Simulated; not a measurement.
Cr octamethylporphyrin (C₂₈H₂₈CrN₄). The state is a triplet with charge 0. Geometry r2SCAN-D4/def2-SVP; atoms count from 1.

```xyz
61

C    -3.795    0.203    4.177
C    -2.907    0.713    3.092
C    -2.737    2.005    2.647
C    -3.392    3.257    3.126
C    -1.760    1.945    1.576
C    -1.307    3.050    0.858
C    -0.372    3.032   -0.176
N     0.253    1.904   -0.653
C     1.085    2.329   -1.662
C     1.908    1.499   -2.421
C     2.027    0.116   -2.289
N     1.344   -0.650   -1.374
C     1.754   -1.946   -1.581
C     1.306   -3.051   -0.859
C     0.376   -3.031    0.180
N    -0.251   -1.904    0.655
C    -1.079   -2.328    1.667
C    -1.907   -1.498    2.423
C    -2.032   -0.117    2.285
N    -1.346    0.649    1.372
C    -0.977   -3.765    1.841
C    -1.740   -4.552    2.854
C    -0.065   -4.206    0.909
C     0.416   -5.594    0.650
C     2.724   -2.008   -2.658
C     3.373   -3.260   -3.143
C     2.896   -0.715   -3.102
C     3.778   -0.206   -4.192
C     0.989    3.767   -1.831
C     1.759    4.555   -2.837
C     0.076    4.208   -0.899
C    -0.400    5.597   -0.635
H    -4.363    1.016    4.650
H    -4.523   -0.532    3.794
H    -3.218   -0.302    4.970
H    -2.652    3.985    3.500
H    -3.953    3.756    2.318
H    -4.099    3.055    3.944
H    -1.723    4.023    1.132
H     2.516    1.976   -3.193
H     1.722   -4.023   -1.133
H    -2.515   -1.976    3.195
H    -1.499   -5.623    2.798
H    -1.518   -4.215    3.881
H    -2.829   -4.449    2.711
H    -0.055   -6.318    1.330
H     0.194   -5.915   -0.382
H     1.509   -5.677    0.782
H     4.070   -3.060   -3.970
H     2.629   -3.989   -3.506
H     3.945   -3.758   -2.341
H     3.197    0.299   -4.983
H     4.508    0.530   -3.813
H     4.345   -1.019   -4.666
H     1.542    4.222   -3.866
H     2.847    4.450   -2.689
H     1.519    5.626   -2.780
H    -0.187    5.909    0.401
H     0.082    6.323   -1.305
H    -1.490    5.687   -0.779
Cr    0.000    0.000    0.000
```

Single mean-field runs in def2-SVP are fitted with def2-universal-jkfit. The charge 0 triplet is spin-contaminated (final ⟨S²⟩ up to 3.01, 2.00 for a pure state). At PBE0-D4/def2-SVP a quintet of charge 0 lies 1.32 eV below the triplet, each at its own geometry.

**Question.** Estimate the Mulliken populations of the heavy atoms from the PBE0/def2-SVP orbitals of the program.

**Answer.** 
```
atom  charge (e)  spin (α − β)  d electrons
  C1        0.05          0.00            –
  C2       -0.18          0.01            –
  C3       -0.18          0.01            –
  C4        0.05          0.00            –
  C5        0.18          0.03            –
  C6       -0.15         -0.01            –
  C7        0.18          0.03            –
  N8       -0.43         -0.06            –
  C9        0.18          0.03            –
 C10       -0.15         -0.01            –
 C11        0.18          0.03            –
 N12       -0.43         -0.06            –
 C13        0.18          0.03            –
 C14       -0.15         -0.01            –
 C15        0.18          0.03            –
 N16       -0.43         -0.06            –
 C17        0.18          0.03            –
 C18       -0.15         -0.01            –
 C19        0.18          0.03            –
 N20       -0.43         -0.06            –
 C21       -0.18          0.01            –
 C22        0.05          0.00            –
 C23       -0.18          0.01            –
 C24        0.05          0.00            –
 C25       -0.18          0.01            –
 C26        0.05          0.00            –
 C27       -0.18          0.01            –
 C28        0.05          0.00            –
 C29       -0.18          0.01            –
 C30        0.05          0.00            –
 C31       -0.18          0.01            –
 C32        0.05          0.00            –
Cr61        0.77          1.95         4.47
```
Mulliken values depend strongly on the basis.

**Question.** Where does the spin sit?

**Answer.** Summed by element: C 0.29, N -0.25, H 0.02, Cr 1.95, of 2 unpaired in all. Largest on single atoms: Cr61 1.95, N8 -0.06, N12 -0.06.

**Question.** And the Mayer bond orders between heavy atoms (over 0.3)?

**Answer.** N8–Cr61 0.53 (2.03 Å); N12–Cr61 0.53 (2.03 Å); N16–Cr61 0.53 (2.03 Å); N20–Cr61 0.53 (2.03 Å); C1–C2 1.11 (1.49 Å); C2–C3 1.62 (1.38 Å); C2–C19 1.14 (1.45 Å); C3–C4 1.11 (1.49 Å); C3–C5 1.14 (1.45 Å); C5–C6 1.36 (1.39 Å); C5–N20 1.24 (1.37 Å); C6–C7 1.36 (1.39 Å); C7–N8 1.24 (1.37 Å); C7–C31 1.14 (1.45 Å); N8–C9 1.24 (1.37 Å); C9–C10 1.36 (1.39 Å); C9–C29 1.14 (1.45 Å); C10–C11 1.36 (1.39 Å); C11–N12 1.24 (1.37 Å); C11–C27 1.14 (1.45 Å); N12–C13 1.24 (1.37 Å); C13–C14 1.36 (1.39 Å); C13–C25 1.14 (1.45 Å); C14–C15 1.36 (1.39 Å); C15–N16 1.24 (1.37 Å); C15–C23 1.14 (1.45 Å); N16–C17 1.24 (1.37 Å); C17–C18 1.36 (1.39 Å); C17–C21 1.14 (1.45 Å); C18–C19 1.36 (1.39 Å); C19–N20 1.24 (1.37 Å); C21–C22 1.11 (1.49 Å); C21–C23 1.62 (1.38 Å); C23–C24 1.11 (1.49 Å); C25–C26 1.11 (1.49 Å); C25–C27 1.62 (1.38 Å); C27–C28 1.11 (1.49 Å); C29–C30 1.11 (1.49 Å); C29–C31 1.62 (1.38 Å); C31–C32 1.11 (1.49 Å).
